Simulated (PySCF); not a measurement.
Calculation: PBE-D3(BJ)/def2-TZVP // r2SCAN-D4/def2-SVP (PySCF). All species are isolated molecules in the gas phase. One relaxed conformer stands for a flexible species; it need not be the lowest. 

Reference species: [Zr(OCH3)4] (neutral, multiplicity 1).

| Item | Result |
|---|---|
| coordination number | 4 |
| HOMO–LUMO gap | 5.47 eV |

Changed species: [Zr(Br)4] (4 of 4 OCH3 replaced by Br; the reference has 0 of 4 OCH3 replaced by Br).

What does the change do to the coordination number and HOMO–LUMO gap?

the coordination number stays essentially unchanged; the HOMO–LUMO gap decreases by 1.42 eV, to 4.05 eV.
